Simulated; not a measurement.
A single point on `[CH3][Mo](=[NH])(=[NH])[Cl]`.

```yaml
crystal:
  periodic: [false, false, false]
  atoms:
    - {symbol: C, position_ang: [-1.361843, -0.503471, -0.438217]}
    - {symbol: Mo, position_ang: [0.356367, 0.553741, 0.146917]}
    - {symbol: N, position_ang: [0.745136, -0.121046, 1.678517]}
    - {symbol: N, position_ang: [1.529852, 0.099188, -1.022921]}
    - {symbol: Cl, position_ang: [0.035198, 2.812295, 0.237757]}
    - {symbol: H, position_ang: [-1.207607, -1.581363, -0.480053]}
    - {symbol: H, position_ang: [-2.148996, -0.280653, 0.288439]}
    - {symbol: H, position_ang: [-1.649252, -0.142398, -1.430312]}
    - {symbol: H, position_ang: [1.365371, -0.591847, 2.324651]}
    - {symbol: H, position_ang: [2.418772, -0.295647, -1.301779]}
basis:
  gaussian: {orbitals: def2-QZVPP}
correlation: {method: mp2}
```

```sh
$ dft run in.yaml --threads 4 --pin off --events-out ev --progress --plain --max-ram 10444MiB
```

Output, abridged:

```
Functional definition: HF
2880 factors; integrals over basis functions are off by at most 9.2e-4 eV
mean field evaluation 1: about -18407.6317 eV, gradient 7.0e1 eV
mean field evaluation 2: about -18407.8503 eV, gradient 7.0e1 eV
mean field evaluation 4: about -18416.8143 eV, gradient 1.2e1 eV
mean field evaluation 8: about -18417.1850 eV, gradient 1.0e0 eV
mean field evaluation 16: about -18417.1908 eV, gradient 1.9e-6 eV
mean field -18417.19076327 eV, -676.8192769299 hartree, gradient 2.0e-6 eV, S^2 0.000000; 0 other end points of the search recorded, 0 dependent functions left out; unrestricted orbitals would lower it
8 core orbitals not correlated: weight in the atoms' cores, before any rotation towards them, 1.000 or more for the frozen orbitals, at most 0.000 for the correlated occupied ones
reference -18417.19076327 eV, -676.8192769299 hartree; 20, 20 occupied and 444, 444 virtual orbitals, 2880 factors
second order -41.45311533 eV of doubles, -0.00000000 eV of singles
Total energy: -18458.64387860 eV, -678.3426508204 hartree
```

Hardware: 4 threads of an Intel Xeon 6975P-C on a shared host. Wall time 15 s, peak host memory 2.8 GiB.
